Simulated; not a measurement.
Geometry optimisation, RKS PBE0-D4/6-31G*.

Input:

```yaml
crystal:
  periodic: [false, false, false]
  atoms:
    - { symbol: Al, position_ang: [-0.036079, 0.486049, -0.338239] }
    - { symbol: Cl, position_ang: [-0.085428, -0.148063, 3.028778] }
    - { symbol: O, position_ang: [1.460394, -0.27352, -0.65363] }
    - { symbol: H, position_ang: [1.555669, -1.137542, -1.063354] }
    - { symbol: O, position_ang: [-1.562155, -0.126978, -0.795116] }
    - { symbol: H, position_ang: [-1.722832, -1.016695, -1.12347] }
    - { symbol: Si, position_ang: [0.076158, 2.642779, 0.58875] }
    - { symbol: H, position_ang: [0.765286, 2.606738, 1.927728] }
    - { symbol: H, position_ang: [0.868029, 3.618198, -0.215487] }
    - { symbol: H, position_ang: [-1.262945, 3.245221, 0.849146] }
    - { symbol: H, position_ang: [0.338404, 1.084312, 2.734494] }
basis:
  gaussian: { orbitals: "6-31G*" }
hamiltonian:
  xc: pbe0
  dispersion: d4
relax:
  f_tol: 0.03
  max_steps: 50
```

Launched with:

```bash
$ dft run input.yaml --threads 2 --pin off --max-ram 3072MiB --backend cpu --events-out ev --progress --plain --runs-dir out
```

Task: Where does it end, and by what steps?

Result: It did not converge within its limit. The force dipped under the threshold on the way, but the program's further checks kept it going. After 49 steps the energy has fallen by 1.644 eV; H11 moved furthest, 2.79 Å. Parted: Cl2–H11 (1.34 → 2.83 Å). Joined: Al1–Cl2 (3.43 → 2.16 Å), O3–H11 (3.82 → 0.97 Å).

| step | energy less start (eV) | largest force component (eV/Å) | accepted |
| --- | --- | --- | --- |
| 0 | 0.0000 | 1.019 | yes |
| 2 | -0.0922 | 1.100 | yes |
| 4 | -0.0952 | 0.695 | no |
| 6 | -0.1458 | 0.110 | yes |
| 8 | -0.1490 | 0.429 | no |
| 10 | -0.1592 | 0.063 | yes |
| 12 | -0.1677 | 0.205 | yes |
| 14 | -0.1803 | 0.160 | yes |
| 16 | -0.1832 | 1.052 | no |
| 18 | -0.2055 | 0.303 | yes |
| 20 | -0.2483 | 0.672 | yes |
| 22 | -0.3255 | 0.305 | yes |
| 24 | -0.3586 | 0.228 | yes |
| 26 | -0.6387 | 1.040 | yes |
| 28 | -1.2689 | 3.122 | yes |
| 30 | -1.4663 | 1.300 | yes |
| 32 | -1.5455 | 1.172 | no |
| 34 | -1.5936 | 0.115 | yes |
| 36 | -1.6140 | 0.227 | yes |
| 38 | -1.6271 | 0.464 | yes |
| 40 | -1.6256 | 0.515 | no |
| 42 | -1.6379 | 0.294 | yes |
| 44 | -1.6425 | 0.116 | yes |
| 46 | -1.6430 | 0.018 | yes |
| 48 | -1.6441 | 0.124 | yes |
| 49 | -1.6443 | 0.034 | yes |

```xyz
11
Properties=species:S:1:pos:R:3
Al -0.323 0.568 0.653
Cl -0.797 -0.205 2.608
O 1.421 -0.365 0.457
H 1.176 -0.962 -0.279
O -0.844 -0.404 -0.692
H -1.716 -0.343 -1.090
Si -0.067 2.987 0.528
H 0.885 3.491 1.565
H 0.450 3.442 -0.800
H -1.364 3.695 0.750
H 1.574 -0.923 1.239
```

Time of the run: 2.6 min on 2 threads of Arm Neoverse V2, with other jobs on the host, peak memory 0.23 GiB.
